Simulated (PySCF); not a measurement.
Do core-level shifts follow atomic charges?

Species: C5H9NO.
Z-matrix (Å and degrees, PBE0-D3(BJ)/def2-SVP geometry), rows numbered from 1:
```
C 
N   1  1.4403
C   2  1.4412  1  118.11
C   2  1.3450  1  120.00  3  -170.21
C   4  1.3650  2  127.99  1    -1.72
C   5  1.4526  4  118.39  2  -178.49
O   6  1.2163  5  125.67  4     0.33
H   1  1.1052  2  111.94  3   100.69
H   1  1.1012  2  110.38  3  -139.06
H   1  1.0978  2  109.69  3   -19.82
H   3  1.1023  2  110.90  1    56.13
H   3  1.0977  2  109.56  1   175.47
H   3  1.1053  2  112.00  1   -64.65
H   4  1.0960  2  115.74  1   178.85
H   5  1.0914  4  122.99  2     2.18
H   6  1.1209  5  114.39  4  -179.43
```

Binding energies: PySCF 2.14.0, delta-SCF UKS SCAN, pcX-2 on the ionised atom, pcseg-1 elsewhere, spin-free X2C. Charges: PBE0/pcSseg-1 ground-state density, for the ionised atom.

| atom | environment | C 1s (eV) | Mulliken (e) | IAO (e) | Hirshfeld (e) | ESP (e) |
| --- | --- | --- | --- | --- | --- | --- |
| C5 | alkene CH carbon | 289.55 | -0.410 | -0.344 | -0.137 | -0.591 |
| C4 | vinylic carbon bearing nitrogen | 291.52 | +0.270 | +0.018 | +0.031 | +0.060 |
| C6 | aldehyde carbon | 291.91 | +0.284 | +0.234 | +0.084 | +0.497 |
| C1 | N-methyl carbon | 292.19 | -0.076 | -0.307 | -0.053 | -0.377 |

Problem. How well does each charge scheme correlate with the binding energies over these sites?

Solution. Mulliken: r = 0.75, slope 2.7 eV per e; Hirshfeld: r = 0.72, slope 8.8 eV per e; ESP: r = 0.58, slope 1.4 eV per e; IAO: r = 0.48, slope 2.1 eV per e. Mulliken charges have the highest r, on only 4 points.

Problem. The point-charge model writes a binding energy as kq + V + constant, with V the potential of the other atoms' charges at the site. What does it give with the Mulliken charges?

Solution. V = Σ 14.40 eV Å × q/r over all other atoms: +4.43 eV at C5, -6.08 eV at C4, -5.86 eV at C6, +0.66 eV at C1. Fitting binding energy − V to q gives k = 18.2 eV per e and leaves an rms residual of 0.13 eV, against 0.69 eV for the fit on q alone. The model has no term for differences in relaxation between sites.

Spin contamination (⟨S²⟩ against 0.75 for a pure doublet) is marked for C 1s of C4 (0.93) and C 1s of C6 (0.94), which makes these values less certain. One conformer (not necessarily the lowest) at the PBE0-D3(BJ)/def2-SVP geometry, without solvent, vibrations or thermal averaging.

Of two timed runs behind this (inputs of 16 atoms), the shorter took 17 s of wall time and the longer 91 s, on one thread (processor not recorded). Among them: PBE0/pcSseg-1 NMR shielding, 17 s.
